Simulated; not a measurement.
`C[CH2][AlH][O][SiH3]` + H–F → `[F][AlH][O][SiH3]` + `CC`  (ligand exchange at the Al–C bond)

Calculated with an electronic-structure code (gas phase, PBE0-D4/def2-TZVP geometries, no zero-point term in ΔE). CCSD(T)/CBS adds triple-zeta CCSD(T) − MP2 to the extrapolated MP2 energy (def2 sets, frozen cores). This one scheme is used for every species. DFT in def2-TZVPP. B3LYP here is the variant with VWN-RPA as its local correlation; programs differ in this. HSE06 is defined as in plane-wave codes. Each species was taken in one conformer, which may not be the lowest.

```tsv
level	ΔE (kJ/mol)	difference from CCSD(T)/CBS
LDA (SPW92)	-189.9	11.9
PBE-D4	-191.2	10.6
BLYP-D4	-203.5	-1.7
r2SCAN-D4	-206.1	-4.3
B97M-V	-209.6	-7.8
PBE0-D4	-193.4	8.4
B3LYP-D4	-205.3	-3.5
r2SCANh-D4	-205.5	-3.7
r2SCAN0-D4	-204.8	-3.0
HSE06-D4	-193.0	8.8
BHLYP-D4	-210.6	-8.8
CAM-B3LYP-D4	-210.3	-8.5
ωB97M-V	-202.2	-0.4
B2PLYP	-213.5	-11.7
PBE-QIDH	-202.4	-0.6
PBE	-197.9	3.9
revPBE	-200.5	1.3
r2SCAN	-208.4	-6.6
PBE0	-199.5	2.3
B3LYP	-215.7	-13.9
r2SCANh	-207.9	-6.1
r2SCAN0	-207.5	-5.7
HSE06	-198.9	2.9
BHLYP	-219.8	-18.0
LC-ωPBE	-205.5	-3.7
RPA@PBE/def2-TZVPP	-201.1	0.7
HF/def2-SVP	-226.7	-24.9
MP2/def2-SVP	-216.1	-14.3
CCSD/def2-SVP	-216.3	-14.5
CCSD(T)/def2-SVP	-213.7	-11.9
HF/def2-TZVPP	-227.6	-25.8
MP2/def2-TZVPP	-204.5	-2.7
SCS-MP2/def2-TZVPP	-209.8	-8.0
CCSD(T)/def2-TZVPP	-203.0	-1.2
HF/def2-QZVPP	-229.7	-27.9
MP2/def2-QZVPP	-204.5	-2.7
SCS-MP2/def2-QZVPP	-209.9	-8.1
HF/CBS(def2)	-230.0	-28.2
MP2/CBS(def2)	-203.2	-1.4
CCSD/CBS(def2)	-205.5	-3.7
CCSD(T)/CBS	-201.8	0
```

Largest T1 diagnostic among the species: 0.012.

In def2-TZVPP, CCSD(T) changes the Hartree–Fock value by +24.6 kJ/mol (the triples alone add +3.7 kJ/mol) and MP2 changes it by +23.1 kJ/mol. At CCSD(T), def2-SVP lies −11.9 kJ/mol from the extrapolated value and def2-TZVPP −1.2 kJ/mol. Leaving LDA and LC-ωPBE aside and taking each functional with its dispersion term where it has one, the values, not all of them listed here, spread over 25.1 kJ/mol, from B2PLYP to revPBE-D4. LDA lies +8.0 kJ/mol from PBE without D4.

CCSD(T)/CBS has its own doubt, a few kJ/mol and more with outer-core shells, so smaller differences from it don't rank the levels.

Wall-clock times of runs on species here (2 to 14 atoms): revPBE-D4/def2-TZVPP single point (4 runs), 0.15 to 2.3 s each; PBE0-D4/def2-TZVPP single point (4 runs), 0.15 to 3.8 s each; LC-wPBE/def2-TZVPP single point (2 runs), 2.7 to 3 s each; r2SCANh-D4/def2-TZVPP single point (4 runs), 0.45 to 6.5 s each; wB97M-V/def2-TZVPP single point (4 runs), 0.55 to 12 s each; PBE0-D4/def2-TZVP vibrational analysis (4 runs), 1.2 s to 3.3 min each. They ran on 2 to 4 threads of AMD EPYC 7B13 or AMD EPYC 7R13 (where recorded). Some hosts were shared with other jobs. The program was a development build.
